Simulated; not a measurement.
`BN(C)[SiH3]` → `BCN[SiH3]`  (isomerisation)

Computed with an electronic-structure code on PBE0-D4/def2-TZVP structures; ΔE is electronic, products minus reactants. CBS: MP2 limit from def2 TZ/QZ plus the TZ coupled-cluster correction, frozen cores. Functionals use def2-TZVPP. B3LYP here is the variant with VWN-RPA as its local correlation; programs differ in this. HSE06 is defined as in plane-wave codes. Each species was taken in one conformer, which may not be the lowest.

```
             level  ΔE (kJ/mol)  difference from CCSD(T)/CBS
       LDA (SPW92)        147.7                          0.0
         revPBE-D4        143.7                         -4.0
           BLYP-D4        147.4                         -0.3
         r2SCAN-D4        144.4                         -3.3
            B97M-V        141.5                         -6.2
           PBE0-D4        142.4                         -5.3
          B3LYP-D4        145.9                         -1.8
        r2SCANh-D4        144.0                         -3.7
        r2SCAN0-D4        143.4                         -4.3
          HSE06-D4        142.5                         -5.2
          BHLYP-D4        144.8                         -2.9
      CAM-B3LYP-D4        145.2                         -2.5
           ωB97X-V        141.7                         -6.0
           ωB97M-V        143.9                         -3.8
            B2PLYP        147.2                         -0.5
          PBE-QIDH        145.6                         -2.1
               PBE        142.0                         -5.7
            revPBE        138.4                         -9.3
              BLYP        143.2                         -4.5
            r2SCAN        144.0                         -3.7
             B3LYP        142.7                         -5.0
           r2SCANh        143.6                         -4.1
             HSE06        141.0                         -6.7
             BHLYP        142.1                         -5.6
         CAM-B3LYP        143.6                         -4.1
           LC-ωPBE        139.1                         -8.6
RPA@PBE/def2-TZVPP        152.2                          4.5
      MP2/def2-SVP        164.6                         16.9
     CCSD/def2-SVP        160.5                         12.8
  CCSD(T)/def2-SVP        164.2                         16.5
     HF/def2-TZVPP        137.0                        -10.7
SCS-MP2/def2-TZVPP        151.0                          3.3
   CCSD/def2-TZVPP        147.5                         -0.2
CCSD(T)/def2-TZVPP        150.8                          3.1
     HF/def2-QZVPP        136.7                        -11.0
    MP2/def2-QZVPP        150.7                          3.0
SCS-MP2/def2-QZVPP        149.1                          1.4
      HF/CBS(def2)        136.6                        -11.1
     MP2/CBS(def2)        149.5                          1.8
    CCSD/CBS(def2)        144.4                         -3.3
       CCSD(T)/CBS        147.7                            0
```

Largest T1 diagnostic among the species: 0.012.

The D4 term adds +3.2 kJ/mol with B3LYP and +1.6 kJ/mol with PBE0; it sums over pairs of atoms, weighted by their polarisabilities, and B3LYP, whose exchange is more repulsive, gets the larger term. In def2-TZVPP, CCSD(T) changes the Hartree–Fock value by +13.7 kJ/mol (the triples alone add +3.2 kJ/mol) and MP2 changes it by +15.6 kJ/mol.

CCSD(T)/CBS has its own doubt, a few kJ/mol and more with outer-core shells, so smaller differences from it don't rank the levels.

Wall-clock times of runs on species here (12 atoms): LC-wPBE/def2-TZVPP single point, 2.2 s; BHLYP-D4/def2-TZVPP single point (2 runs), 2.3 to 4.9 s each; HSE06-D4/def2-TZVPP single point, 5.5 s; r2SCAN-D4/def2-TZVPP single point (2 runs), 3.4 to 9 s each; wB97M-V/def2-TZVPP single point (2 runs), 8 to 21 s each; CCSD(T)/def2-TZVPP single point (2 runs), 2.1 to 11 min each. They ran on 2 threads of Intel Xeon 6975P-C (where recorded). Some hosts were shared, so the times are rough. The program was a development build.
